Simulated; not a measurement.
All-electron atom: Bk III in [Rn] 5f9 (the NIST ground configuration).

Calculated with a radial shooting solver on a logarithmic mesh with Libxc functionals: scalar-relativistic Kohn-Sham, exchange-only B88, spin-polarised, spherical densities, point nucleus; open shells are filled with parallel spins first (spin-orbit coupling, left out, can overturn this in heavy ions).

Energy parts (hartree):
| part | energy |
|---|---|
| total | -32072.9606 |
| kinetic | 38749.2643 |
| electron-nucleus | -82099.3047 |
| Hartree | 11793.1036 |
| exchange | -516.0237 |

Orbitals (lengths in bohr, moments of r in powers of bohr):
| orbital | occ. | eigenvalue (hartree) | <1/r> | <r^4> |
|---|---|---|---|---|
| 1s down | 1 | -4865.444 | 136.2 | 1.460e-07 |
| 1s up | 1 | -4865.444 | 136.2 | 1.460e-07 |
| 2s up | 1 | -928.9557 | 32.08 | 0.00001947 |
| 2s down | 1 | -928.9552 | 32.08 | 0.00001947 |
| 2p up | 3 | -755.3420 | 25.86 | 0.00001886 |
| 2p down | 3 | -755.3414 | 25.86 | 0.00001886 |
| 3s up | 1 | -238.7967 | 11.75 | 0.0006856 |
| 3s down | 1 | -238.7745 | 11.75 | 0.0006855 |
| 3p up | 3 | -191.2576 | 10.02 | 0.0008569 |
| 3p down | 3 | -191.2340 | 10.02 | 0.0008568 |
| 3d up | 5 | -153.6367 | 9.236 | 0.0006666 |
| 3d down | 5 | -153.6182 | 9.237 | 0.0006665 |
| 4s up | 1 | -63.00854 | 5.142 | 0.01348 |
| 4s down | 1 | -62.99394 | 5.141 | 0.01348 |
| 4p up | 3 | -47.53184 | 4.448 | 0.01933 |
| 4p down | 3 | -47.51966 | 4.447 | 0.01932 |
| 4d up | 5 | -33.21949 | 4.015 | 0.02391 |
| 4d down | 5 | -33.20586 | 4.015 | 0.02388 |
| 4f up | 7 | -18.47287 | 3.677 | 0.02531 |
| 4f down | 7 | -18.45114 | 3.677 | 0.02524 |
| 5s up | 1 | -14.67049 | 2.357 | 0.2277 |
| 5s down | 1 | -14.59710 | 2.363 | 0.2259 |
| 5p up | 3 | -9.77704 | 2.011 | 0.3841 |
| 5p down | 3 | -9.68135 | 2.017 | 0.3807 |
| 5d up | 5 | -4.97349 | 1.682 | 0.7581 |
| 5d down | 5 | -4.85893 | 1.688 | 0.7538 |
| 6s up | 1 | -2.52282 | 1.001 | 5.533 |
| 6s down | 1 | -2.41311 | 0.9912 | 5.760 |
| 6p up | 3 | -1.38106 | 0.7749 | 14.75 |
| 6p down | 3 | -1.30093 | 0.7597 | 16.01 |
| 5f up | 7 | -0.64819 | 1.106 | 7.530 |
| 5f down | 2 | -0.53612 | 1.083 | 10.03 |

The highest occupied level is 5f down at -14.589 eV. The density falls to 0.001 e/bohr^3 at r = 3.63 bohr. Spin moment in Bohr magnetons: 5. For comparison, the ionisation energy in NIST's Atomic Spectra Database is 21.6 eV (semi-empirical). In exact Kohn-Sham theory the highest level is minus the ionisation energy, but local and semilocal functionals leave it too shallow, through self-interaction and a potential that decays too fast; potentials with the right tail come closer. Summed over all electrons, <r^2> = 55.08 bohr^2, which gives a Langevin (diamagnetic) susceptibility term of -43.6 x 10^-6 cm^3/mol.

Time and hardware: the calculation behind this needed 0.48 s on one thread (processor not recorded).
